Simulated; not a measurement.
`CBOC(C)=O` + H₂ → `CBOC=O` + CH₄ at 700 K and 1 bar (hydrogenolysis of a C–C bond).

Gas-phase electronic energies from the program, PBE0-D4/def2-TZVP geometries. CCSD(T)/CBS is the MP2 limit (def2-TZVPP, def2-QZVPP) plus CCSD(T) − MP2 in def2-TZVPP, frozen cores. This one scheme is used for every species. Each species was taken in one conformer, which may not be the lowest.

```
    species  CCSD(T)/CBS energy (Eh)  H − E (kJ/mol)  S (J/(mol·K))
`CBOC(C)=O`               -293.56968           352.8          492.8
         H₂                 -1.17544            46.8          155.3
   `CBOC=O`               -254.29681           261.5          428.2
        CH₄                -40.46206           145.9          224.0
```

H − E and S are ideal-gas, rigid-rotor, harmonic terms from PBE0-D4/def2-TZVP, for one conformer and one mirror image of each species. For small species the MP2-based limit differs from directly extrapolated CCSD(T) by up to some mEh (0.8 for H₂); such offsets cancel only in part. 1 Eh = 2625.50 kJ/mol, R = 8.31446 J/(mol·K).

**Question.** By hand: ΔE, ΔH, ΔS and ΔG.

**Answer.** ΔE = (-254.29681) + (-40.46206) − (-293.56968) − (-1.17544) = -0.01375 Eh = -36.1 kJ/mol. Δ(H − E) = 261.5 + 145.9 − 352.8 − 46.8 = 7.8, so ΔH = -28.3 kJ/mol. ΔS = 428.2 + 224.0 − 492.8 − 155.3 = 4.1 J/(mol·K). ΔG = -28.3 − 700 × (4.1)/1000 = -31.2 kJ/mol.

**Question.** By hand: the equilibrium constant, and the temperature at which ΔG would vanish if ΔH and ΔS stayed fixed.

**Answer.** log₁₀ K = −ΔG/(RT ln 10) = 2.3. ΔH and −TΔS have one sign here, so there is no such temperature.

The number of gas molecules stays the same, so ΔS is small and ΔH decides. A doubt of 5 kJ/mol in ΔE shifts log₁₀ K by 0.4 here. Other conformers and mirror images would add mixing entropy, several J/(mol·K) or more a flexible species. These are equilibria of isolated gas molecules and say nothing of rates. Largest T1 diagnostic: 0.015 (customary marks: 0.02 for closed shells, 0.045 for open ones).

ΔS is within the doubt of such terms, so its sign, and with it that verdict, could turn.

Wall times of runs on species here (2 to 13 atoms): PBE0-D4/def2-TZVPP single point (4 runs), 0.05 to 2.3 s each on 2 to 4 threads; CCSD(T)/def2-QZVPP single point (2 runs), 0.15 to 4.8 s each on 2 threads; PBE0-D4/def2-TZVP relaxation (4 runs), 0.15 to 38 s each on 2 to 4 threads; MP2/def2-QZVPP single point (2 runs), 16 to 20 s each on 2 to 4 threads; CCSD(T)/def2-TZVPP single point (4 runs), 0.1 s to 2.8 min each on 2 to 4 threads; PBE0-D4/def2-TZVP vibrational analysis (4 runs), 0.15 s to 1.9 min each on 2 to 4 threads. They ran on Intel Xeon 6975P-C or Intel Xeon Platinum 8488C (where recorded). Some hosts were shared with other jobs. The program was a development build.
